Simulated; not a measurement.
Starting geometry of a relaxation: [AlF4]− (intended: SMILES [F][Al-]([F])([F])[F]), bond Al1-F2 stretched by 0.5 A.

```xyz
5

Al    -0.0932     0.0185     0.0276
F      1.9638    -0.3705    -0.5860
F     -0.1078     0.8030     1.5175
F     -0.8440     0.9912    -1.1241
F     -0.9189    -1.4423     0.1648
```
Charge -1, spin multiplicity 1.

Calculation: PBE0/def2-TZVPD, restricted.

After 6 energy evaluations the energy has fallen by 28.9 kcal/mol and the intended bonds are there. Against the start: Newly counted as bonds: Al1–F2 (2.18 → 1.69 Å). The end point (Td): minimum.

Final geometry:
Bonds (Å): Al1–F2 1.689, Al1–F3 1.689, Al1–F4 1.689, Al1–F5 1.689; angles (°): F2–Al1–F3 109.5, F2–Al1–F4 109.5, F2–Al1–F5 109.5, F3–Al1–F4 109.5, F3–Al1–F5 109.5, F4–Al1–F5 109.5.

Bonds are judged by distance (1.2 times the sum of covalent radii, 1.32 for bridging hydrogen, 1.5 where pieces are held stiffly; atoms across a flat four-ring of two O, N, S or halogen bridges, and doubly bridged s-block atoms, are not joined).
